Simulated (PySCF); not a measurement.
Bond curve of AtC

Set-up: basis At def2-SVPD with ECP60, C def2-SVPD; scalar-relativistic core potentials; PySCF 2.14. Energies in eV from At + C in their ground configurations at the same level. State: ²Π (doublet), unpaired electrons π ↑.

All columns are PBE. A positive dipole means At(−)C(+).

```json
{"R (Å)": "1.851", "E (eV)": "-2.111", "μ (D)": "-3.01", "Mulliken charge on At (basis-dependent)": "0.43", "HOMO (eV)": "-4.25", "LUMO (eV)": "-4.02", "Mayer bond order": "1.84", "⟨S²⟩": "0.75"}
{"R (Å)": "1.937", "E (eV)": "-2.699", "μ (D)": "-2.77", "Mulliken charge on At (basis-dependent)": "0.38", "HOMO (eV)": "-4.45", "LUMO (eV)": "-4.20", "Mayer bond order": "1.80", "⟨S²⟩": "0.76"}
{"R (Å)": "2.023", "E (eV)": "-3.027", "μ (D)": "-2.51", "Mulliken charge on At (basis-dependent)": "0.34", "HOMO (eV)": "-4.65", "LUMO (eV)": "-4.39", "Mayer bond order": "1.76", "⟨S²⟩": "0.76"}
{"R (Å)": "2.087", "E (eV)": "-3.149", "μ (D)": "-2.30", "Mulliken charge on At (basis-dependent)": "0.31", "HOMO (eV)": "-4.80", "LUMO (eV)": "-4.53", "Mayer bond order": "1.73", "⟨S²⟩": "0.76"}
{"R (Å)": "2.152", "E (eV)": "-3.191", "μ (D)": "-2.09", "Mulliken charge on At (basis-dependent)": "0.27", "HOMO (eV)": "-4.95", "LUMO (eV)": "-4.67", "Mayer bond order": "1.70", "⟨S²⟩": "0.76"}
{"R (Å)": "2.217", "E (eV)": "-3.173", "μ (D)": "-1.87", "Mulliken charge on At (basis-dependent)": "0.24", "HOMO (eV)": "-5.09", "LUMO (eV)": "-4.80", "Mayer bond order": "1.67", "⟨S²⟩": "0.76"}
{"R (Å)": "2.303", "E (eV)": "-3.080", "μ (D)": "-1.59", "Mulliken charge on At (basis-dependent)": "0.20", "HOMO (eV)": "-5.27", "LUMO (eV)": "-4.98", "Mayer bond order": "1.64", "⟨S²⟩": "0.76"}
{"R (Å)": "2.410", "E (eV)": "-2.890", "μ (D)": "-1.25", "Mulliken charge on At (basis-dependent)": "0.15", "HOMO (eV)": "-5.48", "LUMO (eV)": "-5.19", "Mayer bond order": "1.59", "⟨S²⟩": "0.77"}
{"R (Å)": "2.539", "E (eV)": "-2.600", "μ (D)": "-0.87", "Mulliken charge on At (basis-dependent)": "0.09", "HOMO (eV)": "-5.69", "LUMO (eV)": "-5.43", "Mayer bond order": "1.54", "⟨S²⟩": "0.79"}
{"R (Å)": "2.712", "E (eV)": "-2.178", "μ (D)": "-0.45", "Mulliken charge on At (basis-dependent)": "0.03", "HOMO (eV)": "-5.90", "LUMO (eV)": "-5.71", "Mayer bond order": "1.46", "⟨S²⟩": "0.85"}
```

A fit through these points gives, at Re = 2.162 Å, μ = -2.05 D and dμ/dR = 3.32 D/Å; the reduced mass is 11.35 u.

**Question.** How strong is the fundamental in the double-harmonic approximation, I = 42.26·(dμ/dR)²/μred km/mol?

**Answer.** I = 42.26·(3.32)²/11.35 = 41.0 km/mol at PBE.

Spin–orbit coupling is left out, which matters for elements this heavy, above all for dissociation energies. The state is the lowest determinant that a PBE0 search found; another state may lie lower at other levels.
